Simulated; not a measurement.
C2H9IN2OZr, SMILES `C[N](C)[Zr]([NH2])([OH])[I]`. Total charge 0; spin multiplicity 1. Zr, I takes the def2 core potential.

Cartesian coordinates in Å:
```
C 1.206 -1.473 0.190
N 0.646 -0.147 0.211
C 1.476 0.809 0.906
Zr -1.043 0.640 -0.547
N -2.120 -0.873 -1.343
O -2.082 1.497 0.827
I -0.198 2.417 -2.510
H 1.362 -1.858 1.208
H 0.537 -2.161 -0.330
H 2.180 -1.487 -0.319
H 1.025 1.811 0.891
H 2.463 0.906 0.433
H 1.625 0.532 1.959
H -1.866 -1.360 -2.193
H -3.044 -1.172 -1.061
H -2.165 1.920 1.678
```

Question: List the harmonic frequencies (cm⁻¹, unscaled) at PBE0-D4/def2-TZVP. (Best estimate.)

Answer: the program gave: 46, 62, 95, 96, 118, 149, 169, 199, 219, 245, 265, 268, 299, 329, 359, 483, 492, 559, 649, 702, 987, 1086, 1097, 1153, 1212, 1296, 1436, 1453, 1464, 1478, 1491, 1511, 1537, 2979, 2986, 3028, 3040, 3054, 3123, 3550, 3647, 3977.

Question: Is this a minimum?

Answer: Yes, all 42 modes are real.

Question: Give the ideal-gas thermochemistry at 298.15 K and 1 bar (rigid rotor, harmonic oscillator; point group C1, symmetry number 1).

Answer: Zero-point energy 313.3 kJ/mol; H(298) − E = 349.1 kJ/mol; entropy 480.3 J/(mol·K), of which translation 179.8, rotation 130.3, vibration 170.2; G(298) − E = 205.9 kJ/mol. Modes under 100 cm⁻¹ are hindered rotations or soft bends, so the harmonic entropy is rough.

Wall times of runs on this molecule (16 atoms): PBE0-D4/def2-TZVP relaxation, 1.8 min; PBE0-D4/def2-TZVP vibrational analysis, 9.3 min. They ran on one NVIDIA H100 GPU, with 4 threads (processor not recorded). Some GPUs were shared, so the times are rough. The program was a development build.
